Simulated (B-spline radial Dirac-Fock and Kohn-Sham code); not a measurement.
# Kα1 (K-L3) energies across the elements Ac to Sg

Level of theory: Dirac-Fock energy differences between relaxed states, corrected for Breit and QED terms; a radial atomic solver. Free neutral atoms. Correlation and solid-state effects are left out.

```tsv
Z	element	energy (eV)	wavelength (Å)
89	Ac	90881.4	0.13642
90	Th	93342.3	0.13283
91	Pa	95863.1	0.12933
92	U	98425.3	0.12597
93	Np	101054.4	0.12269
94	Pu	103725.2	0.11953
95	Am	106460.0	0.11646
96	Cm	109259.8	0.11348
97	Bk	112115.0	0.11059
98	Cf	115029.7	0.10778
99	Es	118009.8	0.10506
100	Fm	121052.9	0.10242
101	Md	124166.3	0.099853
102	No	127349.7	0.097357
103	Lr	130599.2	0.094935
104	Rf	133928.2	0.092575
105	Db	137333.8	0.090279
106	Sg	140818.9	0.088045
```

**Question.** How well does Moseley's law, √E linear in Z, describe these energies?

**Answer.** A straight-line fit gives √(E/eV) = 4.3360·(Z − 19.66). The slope squared is 1.3818 Ry, against 0.7500 Ry for a hydrogen-like ion. The residuals, fit less computed, are Ac -495.0, Th -329.9, Pa -187.1, U -48.1, Np +61.5, Pu +167.1, Am +246.3, Cm +298.0, Bk +332.0, Cf +344.1, Es +328.3, Fm +287.2, Md +213.4, No +107.2, Lr -27.5, Rf -204.1, Db -419.8, Sg -677.2 eV.
